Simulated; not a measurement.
Harmonic frequencies (cm⁻¹) at PBE0-D4/def2-TZVP from the program: 71, 79, 101, 111, 236, 364, 368, 442, 582, 729, 760, 775, 858, 947, 1138, 1179, 1207, 1478, 1493, 1494, 1906, 1922, 2140, 2145, 3008, 3067, 3118.

Each molecule was computed in one conformer, which needn't be the lowest.

Task: Which molecule is it?
A. `[CH3][Al]([OH])[SiH3]`
B. `C[SiH2][AlH][OH]`
C. `CO[SiH2][AlH2]`
D. `O[CH]([AlH2])[SiH3]`

Result: C.

Wall times of runs on species here: PBE0-D4/def2-TZVP vibrational analysis (4 runs), 2.1 to 3.5 min each. They ran on 2 threads of various Arm Neoverse and Intel Xeon processors. Shared hosts; development build.
